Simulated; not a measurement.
The numbers below are computed, except where a source is named.
Ionisation ladder of promethium, from Pm XLV to Pm LXI. Each ion is in the ground configuration listed by NIST, and IE = E(next ion) - E(this ion), with E = 0 for the bare nucleus. Level of theory: non-relativistic Kohn-Sham, LDA (Slater exchange, Perdew-Wang correlation), spin-unpolarised, spherical densities, point nucleus; relativity is left out, which matters for an element this heavy (a radial shooting solver on a logarithmic mesh with Libxc functionals).

[
 {"species": "Pm XLV", "configuration": "[Ne] 3s2 3p5", "E (hartree)": "-7920.6035", "IE, Delta-SCF (eV)": "3587.7", "-e(HOMO) (eV)": "3539.4", "HOMO": "3p", "<r> HOMO (bohr)": "0.239", "IE, NIST (eV)": "3613", "kind": "theory", "error (eV)": "-25.3"},
 {"species": "Pm XLVI", "configuration": "[Ne] 3s2 3p4", "E (hartree)": "-7788.7590", "IE, Delta-SCF (eV)": "3684.5", "-e(HOMO) (eV)": "3636.0", "HOMO": "3p", "<r> HOMO (bohr)": "0.238", "IE, NIST (eV)": "3718", "kind": "theory", "error (eV)": "-33.5"},
 {"species": "Pm XLVII", "configuration": "[Ne] 3s2 3p3", "E (hartree)": "-7653.3560", "IE, Delta-SCF (eV)": "3781.8", "-e(HOMO) (eV)": "3733.1", "HOMO": "3p", "<r> HOMO (bohr)": "0.237", "IE, NIST (eV)": "3816", "kind": "theory", "error (eV)": "-34.2"},
 {"species": "Pm XLVIII", "configuration": "[Ne] 3s2 3p2", "E (hartree)": "-7514.3785", "IE, Delta-SCF (eV)": "3879.3", "-e(HOMO) (eV)": "3830.5", "HOMO": "3p", "<r> HOMO (bohr)": "0.235", "IE, NIST (eV)": "4056", "kind": "theory", "error (eV)": "-176.7"},
 {"species": "Pm XLIX", "configuration": "[Ne] 3s2 3p1", "E (hartree)": "-7371.8162", "IE, Delta-SCF (eV)": "3976.9", "-e(HOMO) (eV)": "3928.1", "HOMO": "3p", "<r> HOMO (bohr)": "0.234", "IE, NIST (eV)": "4166", "kind": "theory", "error (eV)": "-189.1"},
 {"species": "Pm L", "configuration": "[Ne] 3s2", "E (hartree)": "-7225.6691", "IE, Delta-SCF (eV)": "4173.9", "-e(HOMO) (eV)": "4128.7", "HOMO": "3s", "<r> HOMO (bohr)": "0.246", "IE, NIST (eV)": "4371", "kind": "theory", "error (eV)": "-197.1"},
 {"species": "Pm LI", "configuration": "[Ne] 3s1", "E (hartree)": "-7072.2828", "IE, Delta-SCF (eV)": "4260.9", "-e(HOMO) (eV)": "4218.6", "HOMO": "3s", "<r> HOMO (bohr)": "0.245", "IE, NIST (eV)": "4476", "kind": "theory", "error (eV)": "-215.1"},
 {"species": "Pm LII", "configuration": "[Ne]", "E (hartree)": "-6915.6967", "IE, Delta-SCF (eV)": "10058.7", "-e(HOMO) (eV)": "9926.8", "HOMO": "2p", "<r> HOMO (bohr)": "0.0883", "IE, NIST (eV)": "10115", "kind": "theory", "error (eV)": "-56.3"},
 {"species": "Pm LIII", "configuration": "[He] 2s2 2p5", "E (hartree)": "-6546.0453", "IE, Delta-SCF (eV)": "10323.9", "-e(HOMO) (eV)": "10191.0", "HOMO": "2p", "<r> HOMO (bohr)": "0.0876", "IE, NIST (eV)": "10378", "kind": "theory", "error (eV)": "-54.1"},
 {"species": "Pm LIV", "configuration": "[He] 2s2 2p4", "E (hartree)": "-6166.6490", "IE, Delta-SCF (eV)": "10590.8", "-e(HOMO) (eV)": "10457.1", "HOMO": "2p", "<r> HOMO (bohr)": "0.0870", "IE, NIST (eV)": "10671", "kind": "theory", "error (eV)": "-80.2"},
 {"species": "Pm LV", "configuration": "[He] 2s2 2p3", "E (hartree)": "-5777.4461", "IE, Delta-SCF (eV)": "10858.9", "-e(HOMO) (eV)": "10724.6", "HOMO": "2p", "<r> HOMO (bohr)": "0.0864", "IE, NIST (eV)": "10942", "kind": "theory", "error (eV)": "-83.1"},
 {"species": "Pm LVI", "configuration": "[He] 2s2 2p2", "E (hartree)": "-5378.3895", "IE, Delta-SCF (eV)": "11127.6", "-e(HOMO) (eV)": "10993.2", "HOMO": "2p", "<r> HOMO (bohr)": "0.0859", "IE, NIST (eV)": "11819", "kind": "theory", "error (eV)": "-691.4"},
 {"species": "Pm LVII", "configuration": "[He] 2s2 2p1", "E (hartree)": "-4969.4561", "IE, Delta-SCF (eV)": "11395.8", "-e(HOMO) (eV)": "11262.0", "HOMO": "2p", "<r> HOMO (bohr)": "0.0853", "IE, NIST (eV)": "12136", "kind": "theory", "error (eV)": "-740.2"},
 {"species": "Pm LVIII", "configuration": "[He] 2s2", "E (hartree)": "-4550.6676", "IE, Delta-SCF (eV)": "11770.9", "-e(HOMO) (eV)": "11661.4", "HOMO": "2s", "<r> HOMO (bohr)": "0.101", "IE, NIST (eV)": "12532", "kind": "theory", "error (eV)": "-761.1"},
 {"species": "Pm LIX", "configuration": "[He] 2s1", "E (hartree)": "-4118.0946", "IE, Delta-SCF (eV)": "11978.1", "-e(HOMO) (eV)": "11878.9", "HOMO": "2s", "<r> HOMO (bohr)": "0.100", "IE, NIST (eV)": "12797.3", "kind": "theory", "error (eV)": "-819.2"},
 {"species": "Pm LX", "configuration": "[He]", "E (hartree)": "-3677.9087", "IE, Delta-SCF (eV)": "49616", "-e(HOMO) (eV)": "49158", "HOMO": "1s", "<r> HOMO (bohr)": "0.0248", "IE, NIST (eV)": "52144.3", "kind": "theory", "error (eV)": "-2528.7"},
 {"species": "Pm LXI", "configuration": "1s1", "E (hartree)": "-1854.5686", "IE, Delta-SCF (eV)": "50465", "-e(HOMO) (eV)": "50065", "HOMO": "1s", "<r> HOMO (bohr)": "0.0246", "IE, NIST (eV)": "53346.3", "kind": "theory", "error (eV)": "-2880.9"}
]

Reference values: NIST Atomic Spectra Database (exp. = measured, semi-emp. = semi-empirical, theory = theoretical value adopted there). The ionisation energy per charge of the ion left behind rises most, in proportion, at Pm LX ([He]), from 203.02 to 826.93 eV. Relativity is left out here, which matters for elements this heavy. Spin polarisation and multiplet splitting are left out, so open shells lie too high by an amount that depends on their filling.

Beside tabulated values, note that spin-unpolarised runs miss the spin-polarisation part of the exchange energy of open shells.

Timing: 17 timed runs behind this needed 0.02 to 0.06 s of wall time each (median 0.03 s), on one thread (processor not recorded).
